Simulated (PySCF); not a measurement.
NMR data simulated for an unnamed compound:

¹H NMR (400 MHz, computed): δ 7.70 (m, 1H), 7.48 (m, 1H), 7.44 (m, 1H), 7.36 (m, 1H).

¹³C{¹H} NMR (computed): δ 168.8 (C), 137.5 (CH), 133.4 (CH), 133.2 (C), 129.6 (CH), 122.8 (CH).

[PySCF 2.14.0 with density-fitted response routines: PBE0/pcSseg-1 with gauge-including orbitals; geometry from GFN2-xTB; isolated molecule; non-relativistic Hamiltonian; single conformer]

Referencing at the same level of theory: TMS for ¹H (σ = 31.72 ppm) and ¹³C (σ = 186.93 ppm).

Problem. Which of these does the molecule contain: a benzene ring, a (CH3)2CH unit, a methoxy group, a ketone?

Solution. 
- A benzene ring: yes.
- A (CH3)2CH unit: no.
- A methoxy group: no.
- A ketone: no.

The data belong to 1-chloro-2-fluorobenzene (Fc1ccccc1Cl, C6H4ClF); they needn't prove each group on their own.

Carbon signals by region: 1 in the far downfield region (above 160 ppm), 5 in the sp2 and nitrile region (100–160 ppm). Above 160 ppm: 168.8, aromatic carbon bearing fluorine.

Carbons that carry Cl, above all several Cl atoms, come out too deshielded, partly because spin–orbit coupling is missing. Splittings by ¹⁹F in the carbon and heteronuclear signals aren't shown, as no couplings were computed. Shifts are as computed. Against solution values, carbons near 30 ppm lie about +3 ppm off and those near 130 ppm about +5 ppm; carbons on Cl a further +6 ppm. Of 1211 compounds with measured shifts, 218 miss one by over three times the rms of a fit or turn the order of signals round; such compounds aren't used in these exercises. Multiplicities follow the n + 1 count of equivalent neighbours, as no J values were calculated; m marks all less simple cases, F and P coupling included.

Time and hardware: the PBE0/pcSseg-1 NMR shielding run behind this (12 atoms in its input) took 21 s (wall time) on one thread (processor not recorded).
